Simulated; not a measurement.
Species: 1,1-difluoropropylsilane, C3H8F2Si, net charge 0, singlet state. SMILES: CCC(F)(F)[SiH3]

Atoms: C1, C2, C3, F4, F5, Si6, H7, H8, H9, H10, H11, H12, H13, H14. Bonds: C1-C2, C1-H7, C1-H8, C1-H9, C2-C3, C2-H10, C2-H11, C3-F4, C3-F5, C3-Si6, Si6-H12, Si6-H13, Si6-H14.

Optimised bond lengths (Å) and angles (degrees) at several levels: HF/def2-TZVP with the program; r2SCAN/def2-TZVP with the program; PBE0/def2-TZVP with the program.

```csv
coordinate,HF/def2-TZVP,r2SCAN/def2-TZVP,PBE0/def2-TZVP
C1-C2,1.527,1.525,1.521
C1-H7,1.082,1.091,1.091
C2-C3,1.515,1.512,1.511
C2-H10,1.085,1.095,1.094
C3-F4,1.358,1.389,1.377
C3-Si6,1.927,1.924,1.926
Si6-H12,1.471,1.480,1.482
Si6-H13,1.474,1.483,1.485
C2-C1-H7,111.2,110.9,111.1
C2-C1-H8,109.8,110.2,110.2
```
